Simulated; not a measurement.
# 1,2-elimination

Start structure (AlN₂H₄Cl, singlet), relaxed at PBE0-D4/def2-TZVP:

| atom | x (Å) | y (Å) | z (Å) |
| --- | --- | --- | --- |
| Al1 | -0.2903 | 0.2753 | 0.2872 |
| N2 | 0.8685 | 1.0925 | -0.7518 |
| N3 | -0.4682 | -1.4721 | 0.3557 |
| H4 | 0.0645 | -2.1389 | -0.1766 |
| Cl5 | -1.5274 | 1.4485 | 1.5109 |
| H6 | 1.5114 | 0.6441 | -1.3824 |
| H7 | 0.9733 | 2.0923 | -0.7914 |
| H8 | -1.1320 | -1.9418 | 0.9483 |

The step: AlN₂H₄Cl ([NH2][Al]([NH2])[Cl]) → AlNHCl ([NH][Al][Cl]) + NH₃ (still joined by a long Al–N bond); bonds formed: N2–H4; bonds broken: N3–H4; bonds weakened to dative contacts: Al1–N2. Computed with an electronic-structure code (basis: def2-TZVPP and def2-QZVPP); correlated methods freeze the cores. Extrapolation: Hartree–Fock as exp(−7.88 √X), correlation as X^−2.97. Energies below are by CCSD(T) at an estimated basis limit (MP2 extrapolated from triple and quadruple zeta, plus CCSD(T) − MP2 in triple zeta).

(1) What are the electronic barrier and the energy of the step, from the start structure to the end structure? (An estimate is asked for; the value comes from the calculation.)

T1 diagnostic: at most 0.018.

## Answers

(1) Computed: Barrier 2.615 eV; step energy 2.302 eV (uphill); reverse barrier, their difference, 0.313 eV. Barrier and step energy count from the start structure, the reverse barrier from the end structure.

The saddle point: One imaginary mode of 1131i cm⁻¹.
```json
{"pair": "N2–H4", "start (Å)": "3.38", "saddle (Å)": "1.20", "end (Å)": "1.02"}
{"pair": "Al1–N2", "start (Å)": "1.76", "saddle (Å)": "1.93", "end (Å)": "1.99"}
{"pair": "N3–H4", "start (Å)": "1.01", "saddle (Å)": "1.48", "end (Å)": "2.32"}
```

Zero-point energy (harmonic, PBE0-D4): ZPE is 1.439 eV at the start and 1.369 eV at the saddle, so the barrier goes from 2.615 to 2.545 eV.

First-order rate constant out of the start structure at 498 K by transition-state theory, with harmonic vibrational free energies alone and no tunnelling: ΔA‡ = 2.616 eV, so k = (kB T/h) exp(−ΔA‡/kB T) ≈ 10^-13 s⁻¹ (an order of magnitude at best: rotation, the number of equivalent paths and anharmonicity are left out).

Labels in which every atom is bracketed show which atoms are joined, not bond orders.

For scale, one of the runs: CCSD(T)/def2-TZVPP, 202 basis functions, launched by `dft run in.yaml --threads 4 --pin off --events-out ev --progress --plain --max-ram 9574MiB`. Time: 39 s of wall clock on 4 CPU threads of an Arm Neoverse V1; the host was shared. Peak host memory: 2.4 GiB.
